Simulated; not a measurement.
Reactions of AlBH₆Si, SMILES `[BH2][AlH][SiH3]`.

Gas-phase electronic energies from the program, PBE0-D4/def2-TZVP geometries. CCSD(T)/CBS adds triple-zeta CCSD(T) − MP2 to the extrapolated MP2 energy (def2 sets, frozen cores). This one scheme is used for every species. Functionals use def2-TZVPP. def2 core potentials past Kr. For Ga, Te outer-core shells are correlated without core-valence functions, which leaves a few kJ/mol of doubt a bond. Scalar relativity is left out up to krypton. One conformer a species, not always the lowest. Close contacts that the SMILES don't draw, and that count in the energies: H···Al 1.92 Å in `B[S][Al]([F])[F]`.

```
                                                                             reaction  r2SCAN-D4 (kcal/mol)  PBE-D4 (kcal/mol)  HF/CBS(def2) (kcal/mol)  MP2/CBS(def2) (kcal/mol)  CCSD(T)/CBS(def2) (kcal/mol)
                     `[BH2][AlH][SiH3]` + `CCB(O)S` → `CCB(S)O[SiH3]` + `[BH2][AlH2]`                 -15.9              -11.5                    -24.2                     -20.5                         -18.2
                   `[BH2][AlH][SiH3]` + `CN1CN=C1O` → `BC1=NCN1C` + `[OH][AlH][SiH3]`                 -46.1              -44.0                    -43.7                     -52.1                         -48.8
        `[BH2][AlH][SiH3]` + `[F][Al]([F])[SH]` → `B[S][Al]([F])[F]` + `[AlH2][SiH3]`                 -30.5              -29.2                    -22.9                     -31.7                         -29.2
        `[BH2][AlH][SiH3]` + `[CH3][GaH][SH]` → `[BH2][GaH][CH3]` + `[SiH3][AlH][SH]`                  -6.8               -6.3                     -5.5                      -7.8                          -7.1
         `[BH2][AlH][SiH3]` + `C1[SiH2][Te]1` → `[SiH3]C1[SiH2][Te]1` + `[BH2][AlH2]`                   0.3                2.0                     -2.1                      -5.5                          -2.4
                         `[BH2][AlH][SiH3]` + `NC[TeH]` → `BNC[TeH]` + `[AlH2][SiH3]`                 -44.8              -43.8                    -43.2                     -46.6                         -44.3
    `[BH2][AlH][SiH3]` + `CO[CH2][GaH][OH]` → `CO[CH2][AlH][SiH3]` + `[BH2][GaH][OH]`                  -2.8               -2.4                     -1.7                      -3.0                          -2.5
`[BH2][AlH][SiH3]` + `[OH][Ga]([Cl])[Cl]` → `[SiH3][Ga]([Cl])[Cl]` + `[BH2][AlH][OH]`                 -25.6              -24.6                    -26.7                     -28.4                         -26.9
               `[BH2][AlH][SiH3]` + `CN[SiH2]F` → `CN([SiH3])[SiH2]F` + `[BH2][AlH2]`                  -7.5               -4.3                    -11.8                     -12.2                          -9.7
            `[BH2][AlH][SiH3]` + `[NH2][AlH][OH]` → `B[O][AlH][NH2]` + `[AlH2][SiH3]`                 -40.2              -37.9                    -44.6                     -41.4                         -39.9
```

Largest T1 diagnostic: 0.015, for `B[S][Al]([F])[F]`.

Wall-clock times of runs on species here (5 to 15 atoms): PBE-D4/def2-TZVPP single point (27 runs), 0.7 to 4.5 s each on 2 to 4 threads, plus one NVIDIA H100 GPU for one of the runs; PBE0-D4/def2-TZVPP single point (27 runs), 0.65 to 6 s each on 2 to 4 threads, plus one NVIDIA H100 GPU for one of the runs; r2SCAN-D4/def2-TZVPP single point (27 runs), 1.1 to 10 s each on 2 to 4 threads, plus one NVIDIA H100 GPU for one of the runs; PBE0-D4/def2-TZVP relaxation (27 runs), 3.6 s to 1.7 min each on 2 to 4 threads, plus one NVIDIA H100 GPU for 2 of the runs; CCSD(T)/def2-TZVPP single point (27 runs), 2.7 s to 18 min each on 2 to 4 threads, plus one NVIDIA H100 GPU for 4 of the runs; PBE0-D4/def2-TZVP vibrational analysis (21 runs), 16 s to 4 min each on 2 to 4 threads, plus one NVIDIA H100 GPU for one of the runs. They ran on various AMD EPYC, Arm Neoverse and Intel Xeon processors (where recorded). Some hosts and some GPUs were shared with other jobs. The program was a development build.
